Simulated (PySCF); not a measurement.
C₇H₁₁ (doublet state).
Structure used (GFN2-xTB), in Å, numbered top down from 1:
```xyz
18
C7H11 angstrom
C     -2.315    1.577   -0.352
C     -2.192    0.302    0.384
C     -1.829   -0.958   -0.316
C     -0.372   -1.059   -0.363
C      0.827   -1.072   -0.354
C      2.279   -1.096   -0.362
C      2.858    0.310   -0.204
H     -1.335    2.053   -0.495
H     -2.742    1.419   -1.342
H     -2.935    2.284    0.198
H     -2.068    0.336    1.454
H     -2.219   -1.831    0.218
H     -2.218   -0.964   -1.339
H      2.623   -1.536   -1.303
H      2.626   -1.734    0.457
H      2.517    0.954   -1.011
H      2.541    0.747    0.740
H      3.946    0.273   -0.223
```

The hyperfine couplings belong to this conformer and change with its torsions.

Identity: `C[CH]CC#CCC` [radical].

Computed, not measured: UKS B3LYP, pcH-1 on C H, non-relativistic, mean-field spin-orbit, GIAO in PySCF. The structure is a single GFN2-xTB conformer in the gas phase; no vibrational or solvent corrections. Couplings are sensitive to structure, and on GFN2-xTB geometries they can be far from those on DFT ones. No stability test was run, so a lower SCF solution isn't excluded.

Problem. Where do the isotropic ENDOR lines of H8/H9/H10, H11, H12/H13 and H14/H15 fall at 332.8 mT, to first order?

Solution. For S = 1/2 in fast tumbling each set of equivalent nuclei gives two lines, ν± = |νn ± a/2| to first order, with νn = g_N μN B/h and μN/h = 7.62259 MHz/T.

```json
{"nuclei": "H8/H9/H10", "isotope": "1H", "g_N": "5.5857", "νn (MHz)": "14.17", "a_iso (MHz)": "76.33", "lower line (MHz)": "23.99", "upper line (MHz)": "52.33"}
{"nuclei": "H11", "isotope": "1H", "g_N": "5.5857", "νn (MHz)": "14.17", "a_iso (MHz)": "-57.45", "lower line (MHz)": "14.56", "upper line (MHz)": "42.90"}
{"nuclei": "H12/H13", "isotope": "1H", "g_N": "5.5857", "νn (MHz)": "14.17", "a_iso (MHz)": "30.22", "lower line (MHz)": "0.94", "upper line (MHz)": "29.28"}
{"nuclei": "H14/H15", "isotope": "1H", "g_N": "5.5857", "νn (MHz)": "14.17", "a_iso (MHz)": "1.67", "lower line (MHz)": "13.34", "upper line (MHz)": "15.00"}
```

Problem. Which pairs are centred on the nuclear Larmor frequency, and which on half the coupling?

Solution. Centred on νn, since |a| < 2νn: H14/H15. Centred on |a|/2 and split by 2νn: H8/H9/H10, H11 and H12/H13.

Problem. At what field would the lower line of H12/H13 fall to zero frequency?

Solution. Where νn = |a|/2, that is B = 15.11 MHz/(5.5857 × 7.62259 MHz/T) = 355 mT, as far as first order holds there.

Nuclei that the bonding pattern makes equivalent are averaged, as if the motion that swaps them (rotation, inversion, ring flip) were fast. The three 1H nuclei of mean +76.3 MHz run from 31.1 to 155.6 MHz in the frozen geometry. The 1H value of +30.2 MHz is a mean of couplings from 16.7 to 43.7 MHz in this one geometry, not an average over conformers.

Hardware: an Arm Neoverse V1 with one thread, no GPU (shared host). Cost: 65 s (with the writing of density and orbital grids), 1.1 GiB resident at most.
